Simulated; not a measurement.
Cl₃Pr, triplet, geometry from GFN2-xTB (such geometries of metal compounds can be far from the true shape) (core potentials on Pr), with bond 2-1 at 1.25 times its length.

Here is a job for the program.
Input:
```yaml
crystal:
  periodic: [false, false, false]
  atoms:
    - {symbol: Pr, position_ang: [-0.36651559, 0.22300505, -0.22759395]}
    - {symbol: Cl, position_ang: [-1.46089263, -2.67609934, 0.36193436]}
    - {symbol: Cl, position_ang: [1.06580887, 2.24571696, -0.36848001]}
    - {symbol: Cl, position_ang: [1.44823304, -0.92339721, 0.91433620]}
basis:
  gaussian:
    orbitals: def2-SVP
hamiltonian:
  xc: b3lyp
magnetization: {spin_polarized: true, initial_magnetization: 2}
scf: {lower_state_search: off}
```

Question: Give the total energy at the level B3LYP/def2-SVP.

Answer: -1897.4299 Eh. This is the one SCF solution found with the search for lower states off. Its stability wasn't settled, so with an open 4f shell a lower triplet state may exist.

Question: What <S^2> does B3LYP/def2-SVP give for that solution?

Answer: 2.024

Question: Estimate the number of basis functions that B3LYP/def2-SVP returns for this input.

Answer: 132
